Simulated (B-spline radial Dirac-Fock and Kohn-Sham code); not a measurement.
## X-ray scattering factor of Es¹⁵⁺

System: Es¹⁵⁺ in the configuration [Xe] 4f14 5d10 5f4 6s2.

Input file task.json (cfg lists n, l and occupation; rrms is the nuclear radius in fm):

```json
{"items": [{
  "Z": 99,
  "q": 15,
  "cfg": [[1, 0, 2], [2, 0, 2], [2, 1, 6], [3, 0, 2], [3, 1, 6], [3, 2, 10], [4, 0, 2], [4, 1, 6], [4, 2, 10], [4, 3, 14], [5, 0, 2], [5, 1, 6], [5, 2, 10], [5, 3, 4], [6, 0, 2]],
  "A": 252,
  "rrms": 5.8505,
  "do": ["scatter"],
  "s": [0.0, 0.05, 0.1, 0.15, 0.2, 0.25, 0.3, 0.35, 0.4, 0.45, 0.5, 0.6, 0.7, 0.8, 0.9, 1.0, 1.1, 1.2, 1.4, 1.6, 1.8, 2.0, 2.5, 3.0, 3.5, 4.0, 5.0, 6.0],
  "pz": [0, 0.1, 0.14, 0.2, 0.29, 0.41, 0.58, 0.82, 1.2, 1.7, 2.3, 3.3, 4.7, 6.7, 9.6, 14.0, 19.0, 27.0, 39.0, 55.0, 78.0],
  "hv_scatter": [1000, 5000, 10000, 20000, 50000, 100000, 200000, 500000]
}]}
```

Run with: `python xray_run.py task.json out`

The computed values come from a radial B-spline solver: Dirac-Fock densities. f₀ is the Fourier transform of the spherical electron density, S the Waller-Hartree incoherent function, and s = sin θ/λ. The electron scattering factor follows from the Mott-Bethe formula f_e = 0.023934 Å⁻¹·(Z − f₀)/s².

```csv
s (Å⁻¹),f₀,S,f_e (Å)
0,84.000,0.000,–
0.05,83.641,0.345,147.037
0.1,82.586,1.329,39.284
0.15,80.895,2.816,19.259
0.2,78.660,4.625,12.171
0.25,75.995,6.584,8.810
0.3,73.023,8.562,6.908
0.35,69.868,10.489,5.692
0.4,66.640,12.347,4.841
0.45,63.435,14.144,4.204
0.5,60.324,15.900,3.703
0.6,54.577,19.330,2.953
0.7,49.599,22.633,2.413
0.8,45.378,25.758,2.005
0.9,41.804,28.699,1.690
1,38.736,31.475,1.442
1.1,36.048,34.083,1.245
1.2,33.639,36.500,1.086
1.4,29.402,40.701,0.850
1.6,25.742,44.155,0.685
1.8,22.604,47.109,0.564
2,20.002,49.756,0.473
2.5,15.662,55.562,0.319
3,13.316,60.435,0.228
3.5,11.641,64.296,0.171
4,10.087,67.228,0.133
5,7.416,71.304,0.088
6,5.776,74.104,0.062
```

f₀ starts at the number of electrons, 84, and has fallen to half at s ≈ 0.89 Å⁻¹. The sum of ⟨r²⟩ over the electrons is 19.56 bohr². For an ion f_e diverges as s goes to zero, because of the net charge.
